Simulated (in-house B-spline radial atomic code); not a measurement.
Ionisation energies with and without relativity, with size and susceptibility from the Dirac run. Dirac energy differences include first-order Breit, QED and recoil terms. NIST's values go from ground level to ground level; the uncertainty of those that are theory runs from under 0.1 % in few-electron ions to several per cent in heavy many-electron ones. Computed with a radial B-spline atomic code at the basis-set limit: non-relativistic Hartree-Fock and Dirac-Hartree-Fock, averages of the configuration (point nuclei without relativity, finite nuclei with it).

| ion | configuration | configuration after | ionisation non-relativistic (eV) | ionisation Dirac Breit and QED (eV) | tabulated value (eV) | tabulated kind | radius at density 0.001 (bohr) | diamagnetic susceptibility (10⁻⁶ cm³/mol) |
| --- | --- | --- | --- | --- | --- | --- | --- | --- |
| Ir4+ | [Xe] 4f14 5d5 | [Xe] 4f14 5d4 | 57.73 | 56.24 | 57 | tabulated theory | 3.149 | -26.173 |
| Pt4+ | [Xe] 4f14 5d6 | [Xe] 4f14 5d5 | 60.20 | 58.64 | 56 | tabulated theory | 3.122 | -26.431 |
| Au4+ | [Xe] 4f14 5d7 | [Xe] 4f14 5d6 | 62.67 | 61.05 | 60 | tabulated theory | 3.089 | -26.602 |
| Hg4+ | [Xe] 4f14 5d8 | [Xe] 4f14 5d7 | 65.16 | 63.47 | 61.2 | measured | 3.053 | -26.703 |
| Tl4+ | [Xe] 4f14 5d9 | [Xe] 4f14 5d8 | ? | ? | ? | measured | ? | ? |
| Pb4+ | [Xe] 4f14 5d10 | [Xe] 4f14 5d9 | 70.17 | 68.34 | 68.8 | semi-empirical | 2.978 | -26.743 |
| Bi4+ | [Xe] 4f14 5d10 6s1 | [Xe] 4f14 5d10 | 48.42 | 54.18 | 54.856 | measured | 3.216 | -28.376 |
| Po4+ | [Xe] 4f14 5d10 6s2 | [Xe] 4f14 5d10 6s1 | 50.62 | 56.60 | 57 | tabulated theory | 3.312 | -29.737 |
| At4+ | [Xe] 4f14 5d10 6s2 6p1 | [Xe] 4f14 5d10 6s2 | ? | ? | ? | semi-empirical | ? | ? |
| Rn4+ | [Xe] 4f14 5d10 6s2 6p2 | [Xe] 4f14 5d10 6s2 6p1 | 48.14 | 49.49 | 52.9 | tabulated theory | 3.576 | -33.664 |
| Fr4+ | [Xe] 4f14 5d10 6s2 6p3 | [Xe] 4f14 5d10 6s2 6p2 | 50.77 | 52.22 | 50 | tabulated theory | 3.59 | -35.054 |
| Ra4+ | [Xe] 4f14 5d10 6s2 6p4 | [Xe] 4f14 5d10 6s2 6p3 | ? | ? | ? | tabulated theory | ? | ? |
| Ac4+ | [Xe] 4f14 5d10 6s2 6p5 | [Xe] 4f14 5d10 6s2 6p4 | 56.09 | 57.77 | 55 | tabulated theory | 3.548 | -37.039 |
| Th4+ | [Xe] 4f14 5d10 6s2 6p6 | [Xe] 4f14 5d10 6s2 6p5 | 58.79 | 60.60 | 58 | tabulated theory | 3.511 | -37.73 |
| Pa4+ | [Rn] 5f1 | [Xe] 4f14 5d10 6s2 6p6 | 50.34 | 42.76 | 44.3 | tabulated theory | 3.477 | -37.735 |
| U4+ | [Rn] 5f2 | [Rn] 5f1 | 52.49 | 44.62 | 46 | tabulated theory | 3.439 | -37.618 |

**Question.** Fill in the row of Tl4+.

**Answer.** ionisation non-relativistic (eV): 67.66; ionisation Dirac Breit and QED (eV): 65.90; tabulated value (eV): 62.6; radius at density 0.001 (bohr): 3.016; diamagnetic susceptibility (10⁻⁶ cm³/mol): -26.747.

**Question.** Fill in the row of At4+.

**Answer.** ionisation non-relativistic (eV): 45.53; ionisation Dirac Breit and QED (eV): 46.79; tabulated value (eV): 50.39; radius at density 0.001 (bohr): 3.507; diamagnetic susceptibility (10⁻⁶ cm³/mol): -31.923.

**Question.** Fill in the row of Ra4+.

**Answer.** ionisation non-relativistic (eV): 53.42; ionisation Dirac Breit and QED (eV): 54.98; tabulated value (eV): 52.9; radius at density 0.001 (bohr): 3.576; diamagnetic susceptibility (10⁻⁶ cm³/mol): -36.16.

Cost: 64 timed runs behind this took 0.07 to 2.8 s of wall time each (median 0.74 s), on one thread (processor not recorded).
